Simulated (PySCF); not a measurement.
Molecule: SMILES C=CBP[SiH3], C₂H₈BPSi.

Molfile (atoms numbered from 1):
```
C2H8BPSi
     RDKit          3D

 13 12  0  0  0  0  0  0  0  0999 V2000
    2.4901    0.4758    0.2692 C   0  0  0  0  0  0  0  0  0  0  0  0
    1.7131   -0.5211   -0.1882 C   0  0  0  0  0  0  0  0  0  0  0  0
    0.2880   -0.3236   -0.7597 B   0  0  0  0  0  0  0  0  0  0  0  0
   -0.7799    1.2136   -0.5253 P   0  0  0  0  0  0  0  0  0  0  0  0
   -2.7671    0.2634   -0.0828 Si  0  0  0  0  0  4  0  0  0  0  0  0
    3.5212    0.3100    0.5993 H   0  0  0  0  0  0  0  0  0  0  0  0
    2.1304    1.5104    0.3113 H   0  0  0  0  0  0  0  0  0  0  0  0
    2.1551   -1.5256   -0.2224 H   0  0  0  0  0  0  0  0  0  0  0  0
   -0.1779   -1.1523   -1.5109 H   0  0  0  0  0  0  0  0  0  0  0  0
   -0.4178    1.6967    0.7642 H   0  0  0  0  0  0  0  0  0  0  0  0
   -3.2394   -0.3512   -1.3579 H   0  0  0  0  0  0  0  0  0  0  0  0
   -2.7259   -0.7862    0.9807 H   0  0  0  0  0  0  0  0  0  0  0  0
   -3.7168    1.3341    0.3439 H   0  0  0  0  0  0  0  0  0  0  0  0
  1  2  2  0
  2  3  1  0
  3  4  1  0
  4  5  1  0
  1  6  1  0
  1  7  1  0
  2  8  1  0
  3  9  1  0
  4 10  1  0
  5 11  1  0
  5 12  1  0
  5 13  1  0
M  END
```

Geometry PBE0-D3(BJ)/def2-SVP throughout; GIAO in PySCF, gas phase, one conformer, non-relativistic; equivalent atoms averaged; basis pcSseg-1.

For orientation, LC-wPBE gives these absolute shieldings σ: C1 31.7, B3 17.0, Si5 436.8, H9 23.52, H8 24.10, H6 24.60, H7 24.63, H11/H12/H13 27.20, H10 28.61 ppm.

A run gave: C1 43.0, B3 30.3, Si5 435.4, H9 23.60, H8 23.81, H6 24.64, H7 24.61, H11/H12/H13 26.90, H10 28.12 ppm (absolute shieldings σ).

Problem. Which functional was used in that run?
A. WP04
B. OPBE
C. wB97X-D
D. mPW1PW91
E. B97-D

Solution. B. C1 tells them apart best: OPBE gives 43.0, mPW1PW91 gives 33.0, WP04 gives 25.1, wB97X-D gives 32.6, B97-D gives 37.2 ppm.

Wall-clock times with 13 atoms in the input: mPW1PW91/pcSseg-1 NMR shielding, 9.5 s; WP04/pcSseg-1 NMR shielding, 9.8 s; B97-D/pcSseg-1 NMR shielding, 13 s; OPBE/pcSseg-1 NMR shielding, 14 s; wB97X-D/pcSseg-1 NMR shielding, 15 s; LC-wPBE/pcSseg-1 NMR shielding, 19 s. They ran on one thread of Arm Neoverse V2. The times give a sense of scale, and aren't a controlled comparison. The hosts were shared, so the times are rough.
